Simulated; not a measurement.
The numbers below are computed, except where a source is named.
Ionisation ladder of francium, from Fr LXVIII to Fr LXXXIII (ions without a valid solution omitted). Each ion is in the ground configuration listed by NIST, and IE = E(next ion) - E(this ion). Level of theory: scalar-relativistic Kohn-Sham, SCAN, spin-polarised, spherical densities, finite nucleus; open shells are filled with parallel spins first (spin-orbit coupling, left out, can overturn this in heavy ions); meta-GGA in the generalised Kohn-Sham scheme; Fermi nuclear charge, rms radius 5.6951 fm (a radial shooting solver on a logarithmic mesh with Libxc functionals).

species     configuration  E (hartree)  IE, Delta-SCF (eV)  -e(HOMO) (eV)     HOMO  IE, NIST (eV)    kind  error (eV)
Fr LXVIII        [Ar] 3d2  -19267.2913              7765.4         7687.5    3d up           7850  theory       -84.6
Fr LXIX          [Ar] 3d1  -18981.9196              7929.0         7851.2    3d up           8020  theory       -91.0
Fr LXX               [Ar]  -18690.5326              8720.0         8653.9       3p           8500  theory      +220.0
Fr LXXI      [Ne] 3s2 3p5  -18370.0788              8863.2         8798.1  3p down           8640  theory      +223.2
Fr LXXII     [Ne] 3s2 3p4  -18044.3608              9003.2         8939.7  3p down           8800  theory      +203.2
Fr LXXVIII           [Ne]  -15909.0016               23178          22994       2p          22330  theory      +848.3
Fr LXXIX     [He] 2s2 2p5  -15057.2136               23569          23387  2p down          22730  theory      +838.9
Fr LXXXII    [He] 2s2 2p2  -12410.5153               24906          24716    2p up          27060  theory     -2154.2
Fr LXXXIII   [He] 2s2 2p1  -11495.2425               25293          25110    2p up          27590  theory     -2296.8

Reference values: NIST Atomic Spectra Database (exp. = measured, semi-emp. = semi-empirical, theory = theoretical value adopted there). The ionisation energy per charge of the ion left behind rises most, in proportion, at Fr LXXVIII ([Ne]), from 125.04 to 297.16 eV. Open shells are spherical and high-spin; term and fine-structure splittings are not resolved. Spin-orbit splitting is averaged out at the scalar-relativistic level.

Timing: 13 timed runs behind this took 0.07 to 0.14 s of wall time each (median 0.11 s), on one thread (processor not recorded).
